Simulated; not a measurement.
Input (B97M-V/def2-TZVPD):

Input:
```yaml
crystal:
  periodic: [false, false, false]
  atoms:
    - {symbol: Si, position_ang: [0.80197483, -0.19760247, 0.60595417]}
    - {symbol: H, position_ang: [2.06331240, -0.51011346, -0.15628702]}
    - {symbol: Cl, position_ang: [-0.78182117, 0.19273812, -0.48982772]}
basis:
  gaussian:
    orbitals: def2-TZVPD
hamiltonian:
  xc: {name: B97M-V}
total_charge: 1
magnetization: {spin_polarized: true, initial_magnetization: 1}
output: {forces: true}
```

End of the output:

```
integrals: 0.03 GiB planned
606 factors; their error is unknown
mean field: 0.38 GiB planned
mean field evaluation 1: about -20398.8676 eV, gradient 2.6e1 eV
mean field evaluation 2: about -20371.4210 eV, gradient 6.7e1 eV
mean field evaluation 4: about -20402.3438 eV, gradient 4.6e0 eV
mean field evaluation 8: about -20402.4585 eV, gradient 1.0e-1 eV
mean field evaluation 16: about -20402.4508 eV, gradient 3.4e-5 eV
mean field -20402.45083771 eV, -749.7762390079 hartree, gradient 3.3e-5 eV, S^2 0.754112; 0 other end points of the search recorded, 0 dependent functions left out
the calculation of the forces begins
reference -20402.45088916 eV, -749.7762408986 hartree; 16, 15 occupied and 82, 83 virtual orbitals, 606 factors
Total energy: -20402.45088916 eV, -749.7762408986 hartree
Atom 0 at     0.801975    -0.197602     0.605954 Å, force    -0.276556     0.068197    -0.153784 eV/Å
Atom 1 at     2.063312    -0.510113    -0.156287 Å, force     0.025039    -0.006207    -0.017972 eV/Å
Atom 2 at    -0.781821     0.192738    -0.489828 Å, force     0.251517    -0.061991     0.171756 eV/Å
Dipole moment:     0.618278    -0.152421     0.387045 e Å
```
